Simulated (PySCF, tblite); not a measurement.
Isomers of C2H12NSi3 (doublet state). Level: GFN2-xTB in tblite, geometry and Hessian alike; calculated harmonic values, unscaled, isolated species. The method is semi-empirical: single wavenumbers can be off by several per cent or more. Modes of hydrogen on silicon can be 10 to 20 % off. One conformer each. Open shells enter through the occupations alone, without spin polarisation, and single modes of such species can be off by tens of per cent.

Electronic energies: B3LYP/pcH-1 single points on the GFN2-xTB geometries (PySCF, gas phase).

| SMILES | electronic energy, lowest = 0 (kJ/mol) |
| --- | --- |
| C[N][SiH2][SiH2]C[SiH3] | 73.5 |
| [CH2]N[SiH2][SiH2]C[SiH3] | 30.8 |
| CN[SiH2][SiH2][CH][SiH3] | 44.9 |
| CN[SiH2][SiH2]C[SiH2] | 24.5 |
| CN[SiH][SiH2]C[SiH3] | 0.0 |

Problem. How do GFN2-xTB zero-point energies change the relative energies?

Solution. 
```
                   SMILES  ZPE (kJ/mol)  of it from modes above 1550 cm⁻¹  electronic (kJ/mol)  with ZPE, lowest = 0 (kJ/mol)  lowest mode (cm⁻¹)  rings
     CN[SiH][SiH2]C[SiH3]         335.6                             187.1                  0.0                            0.0                  48      0
    CN[SiH2][SiH2]C[SiH2]         334.7                             187.1                 24.5                           23.6                  25      0
[CH2]N[SiH2][SiH2]C[SiH3]         319.4                             185.2                 30.8                           14.6                 12i      0
 CN[SiH2][SiH2][CH][SiH3]         323.0                             182.9                 44.9                           32.4                  26      0
  C[N][SiH2][SiH2]C[SiH3]         323.5                             180.3                 73.5                           61.4                  22      0
```

The zero-point energies span 16.2 kJ/mol, from `[CH2]N[SiH2][SiH2]C[SiH3]` to `CN[SiH][SiH2]C[SiH3]`. Slightly imaginary modes are left out of the zero-point energy: `[CH2]N[SiH2][SiH2]C[SiH3]` 11.7i cm⁻¹. The lowest isomer stays, but the order above it changes.

Problem. And how do the electronic energies of GFN2-xTB itself compare?

Solution. `CN[SiH][SiH2]C[SiH3]` 0.0; `CN[SiH2][SiH2]C[SiH2]` 37.2; `[CH2]N[SiH2][SiH2]C[SiH3]` 49.9; `CN[SiH2][SiH2][CH][SiH3]` 52.6; `C[N][SiH2][SiH2]C[SiH3]` 16.4 kJ/mol, lowest = 0. Against the energies above, taken from the same isomer `CN[SiH][SiH2]C[SiH3]`, the largest difference is 57.1 kJ/mol.

Wall times with 18 atoms in the input: PySCF (5 runs), 55 s to 4 min each. They ran on one thread of various AMD EPYC, Arm Neoverse and Intel Xeon processors. The times give a sense of scale. The hosts were shared, so the times are rough.
